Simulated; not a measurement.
Ra, 88 electrons, occupied as [Rn] 7s2. Method: scalar-relativistic Kohn-Sham, SCAN, spin-unpolarised, spherical densities, finite nucleus; meta-GGA in the generalised Kohn-Sham scheme; Fermi nuclear charge, rms radius 5.7211 fm; computed with a radial shooting solver on a logarithmic mesh with Libxc functionals. Some entries of the table are withheld. Estimate them.

| orbital | occ. | eigenvalue (eV) | r(max) (bohr) | <1/r> (bohr^-1) |
|---|---|---|---|---|
| 1s | 2 | -104237.4 | 0.008783 | 113.5 |
| 2s | 2 | -19191.46 | 0.05162 | 26.75 |
| 2p | 6 | -16173.29 | 0.04363 | (1) |
| 3s | 2 | -4775.871 | 0.1457 | 9.895 |
| 3p | 6 | -3923.936 | 0.1474 | 8.779 |
| 3d | 10 | -3130.205 | 0.1205 | 8.176 |
| 4s | 2 | -1179.597 | 0.3259 | 4.292 |
| 4p | 6 | (2) | 0.3460 | 3.819 |
| 4d | 10 | -598.9592 | 0.3501 | 3.445 |
| 4f | 14 | -275.1866 | (3) | 3.086 |
| 5s | 2 | -246.0667 | 0.6894 | 1.883 |
| 5p | 6 | -162.7059 | 0.7655 | (4) |
| 5d | 10 | -70.4598 | 0.8781 | 1.323 |
| 6s | 2 | (5) | 1.520 | 0.7732 |
| 6p | 6 | -17.1956 | 1.828 | 0.6120 |
| 7s | 2 | -3.3549 | (6) | 0.2607 |

Answer. 
(1) 2p <1/r> (bohr^-1): 22.83
(2) 4p eigenvalue (eV): -899.6809
(3) 4f r(max) (bohr): 0.3084
(4) 5p <1/r> (bohr^-1): 1.631
(5) 6s eigenvalue (eV): -35.7951
(6) 7s r(max) (bohr): 4.079

The run behind this took 0.34 s (wall time) on one thread (processor not recorded).
